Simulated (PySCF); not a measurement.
H$_{2}$N, charge -1, singlet, geometry from GFN2-xTB (a state made from the parent by changing its charge) (in this run its highest filled SCF level lies above zero, so its values depend strongly on the basis, on diffuse functions most of all), with bond 2-1 at 1.6 times its length; R2SCAN/6-31G (PySCF).

PySCF was given this input:
```python
from pyscf import gto, scf, dft

mol = gto.M(
    atom='''
N     0.00830871    0.14420838    0.03600876
H    -1.34739718   -0.81760655   -0.23055015
H     0.78084648   -0.55253269   -0.12147079
''',
    basis='6-31g',
    charge=-1,
    verbose=4,
)

mf = dft.RKS(mol)
mf.xc = 'r2scan'
mf.diis = False
mf.damp = 0.6
mf.diis_start_cycle = 200
mf.max_cycle = 150
mf.kernel()
```

Output, abridged:

```
PySCF version 2.14.0

[INPUT] verbose = 4
[INPUT] num. atoms = 3
[INPUT] num. electrons = 10
[INPUT] charge = -1
[INPUT] spin (= nelec alpha-beta = 2S) = 0
[INPUT] symmetry False subgroup None
[INPUT] Mole.unit = angstrom
[INPUT] Symbol           X                Y                Z      unit          X                Y                Z       unit  Magmom
[INPUT]  1 N      0.008308710000   0.144208380000   0.036008760000 AA    0.015701186348   0.272514343067   0.068046694485 Bohr   0.0
[INPUT]  2 H     -1.347397180000  -0.817606550000  -0.230550150000 AA   -2.546211651211  -1.545052457151  -0.435676641477 Bohr   0.0
[INPUT]  3 H      0.780846480000  -0.552532690000  -0.121470790000 AA    1.475585992531  -1.044135458969  -0.229546525235 Bohr   0.0

nuclear repulsion = 5.96734781739578
number of shells = 9
number of NR pGTOs = 30
number of NR cGTOs = 13
basis = 6-31g
ecp = {}

******** <class 'pyscf.dft.rks.RKS'> ********
method = RKS
initial guess = minao
damping factor = 0.6
level_shift factor = 0
DIIS disabled
SCF conv_tol = 1e-09
SCF conv_tol_grad = None
SCF max_cycles = 150
direct_scf = True
direct_scf_tol = 1e-13
XC library pyscf.dft.libxc version 7.1.2
    S. Lehtola, C. Steigemann, M. J. T. Oliveira, and M. A. L. Marques,  SoftwareX 7, 1–5 (2018)
XC functionals = r2scan
    J. W. Furness, A. D. Kaplan, J. Ning, J. P. Perdew, and J. Sun,  J. Phys. Chem. Lett. 11, 8208–8215 (2020)
    J. W. Furness, A. D. Kaplan, J. Ning, J. P. Perdew, and J. Sun,  J. Phys. Chem. Lett. 11, 9248–9248 (2020)
    J. W. Furness, A. D. Kaplan, J. Ning, J. P. Perdew, and J. Sun,  J. Phys. Chem. Lett. 11, 8208–8215 (2020)
    J. W. Furness, A. D. Kaplan, J. Ning, J. P. Perdew, and J. Sun,  J. Phys. Chem. Lett. 11, 9248–9248 (2020)
radial grids:
    Treutler-Ahlrichs [JCP 102, 346 (1995); DOI:10.1063/1.469408] (M4) radial grids

becke partition: Becke, JCP 88, 2547 (1988); DOI:10.1063/1.454033
pruning grids: <function nwchem_prune>
grids dens level: 3
symmetrized grids: False
atomic radii adjust function: <function treutler_atomic_radii_adjust>
small_rho_cutoff = 0
Set gradient conv threshold to 3.16228e-05
Initial guess from minao.
tot grids = 33520
init E= -55.5111209434881
  HOMO = -0.232767634207566  LUMO = -0.0920916259166356  gap/eV = 3.82799
cycle= 1 E= -55.5511040524903  delta_E= -0.04  |g|= 0.749  |ddm|= 1.36
  HOMO = 0.025407302551683  LUMO = 0.0913399895097382  gap/eV = 1.79412
cycle= 2 E= -55.6747190204653  delta_E= -0.124  |g|= 0.347  |ddm|= 1.07
  HOMO = 0.0402076892003023  LUMO = 0.133328077324596  gap/eV = 2.53393
cycle= 3 E= -55.7059893438273  delta_E= -0.0313  |g|= 0.162  |ddm|= 0.524
  HOMO = 0.11263769651939  LUMO = 0.186166339557576  gap/eV = 2.00082
cycle= 4 E= -55.7125745592594  delta_E= -0.00659  |g|= 0.0979  |ddm|= 0.312
  HOMO = 0.122019433011888  LUMO = 0.201904681644392  gap/eV = 2.17379
cycle= 5 E= -55.7145836338856  delta_E= -0.00201  |g|= 0.0464  |ddm|= 0.141
  HOMO = 0.14546506323  LUMO = 0.21921029421332  gap/eV = 2.00671
cycle= 6 E= -55.7151701029249  delta_E= -0.000586  |g|= 0.0305  |ddm|= 0.0991
  HOMO = 0.149363828923405  LUMO = 0.224822828612314  gap/eV = 2.05334
cycle= 7 E= -55.7153550258962  delta_E= -0.000185  |g|= 0.0143  |ddm|= 0.0428
  HOMO = 0.157166040388232  LUMO = 0.230630813301971  gap/eV = 1.99908
cycle= 8 E= -55.7154125776509  delta_E= -5.76e-05  |g|= 0.0097  |ddm|= 0.0316
  HOMO = 0.158687069985443  LUMO = 0.232624979000037  gap/eV = 2.01195
cycle= 9 E= -55.7154308999459  delta_E= -1.83e-05  |g|= 0.00448  |ddm|= 0.0132
  HOMO = 0.161302126636913  LUMO = 0.234583272749303  gap/eV = 1.99408
cycle= 10 E= -55.7154367166291  delta_E= -5.82e-06  |g|= 0.0031  |ddm|= 0.0101
  HOMO = 0.161878616790383  LUMO = 0.235287976565053  gap/eV = 1.99757
cycle= 11 E= -55.715438578499  delta_E= -1.86e-06  |g|= 0.00142  |ddm|= 0.00412
  HOMO = 0.162757256319014  LUMO = 0.235948704310465  gap/eV = 1.99164
cycle= 12 E= -55.7154391749712  delta_E= -5.96e-07  |g|= 0.000997  |ddm|= 0.00325
  HOMO = 0.162971825693721  LUMO = 0.236196447661239  gap/eV = 1.99254
cycle= 13 E= -55.7154393669077  delta_E= -1.92e-07  |g|= 0.00045  |ddm|= 0.00128
  HOMO = 0.163267441407252  LUMO = 0.236419360343344  gap/eV = 1.99057
cycle= 14 E= -55.715439428823  delta_E= -6.19e-08  |g|= 0.000322  |ddm|= 0.00105
  HOMO = 0.163346259701649  LUMO = 0.236506059353674  gap/eV = 1.99078
cycle= 15 E= -55.7154394488723  delta_E= -2e-08  |g|= 0.000144  |ddm|= 0.000399
  HOMO = 0.163445822763804  LUMO = 0.236581246951463  gap/eV = 1.99012
cycle= 16 E= -55.7154394553874  delta_E= -6.52e-09  |g|= 0.000105  |ddm|= 0.00034
  HOMO = 0.163474478393448  LUMO = 0.236611464721527  gap/eV = 1.99016
cycle= 17 E= -55.7154394575136  delta_E= -2.13e-09  |g|= 4.65e-05  |ddm|= 0.000125
  HOMO = 0.163508040799167  LUMO = 0.236636816913532  gap/eV = 1.98994
cycle= 18 E= -55.7154394582106  delta_E= -6.97e-10  |g|= 3.43e-05  |ddm|= 0.000111
  HOMO = 0.163518371260914  LUMO = 0.236647309871482  gap/eV = 1.98994
cycle= 19 E= -55.7154394584402  delta_E= -2.3e-10  |g|= 1.52e-05  |ddm|= 3.92e-05
  HOMO = 0.16354667613585  LUMO = 0.236668671133048  gap/eV = 1.98975
Extra cycle  E= -55.7154394579885  delta_E= 4.52e-10  |g|= 4.16e-05  |ddm|= 9.09e-05
converged SCF energy = -55.7154394579885
```
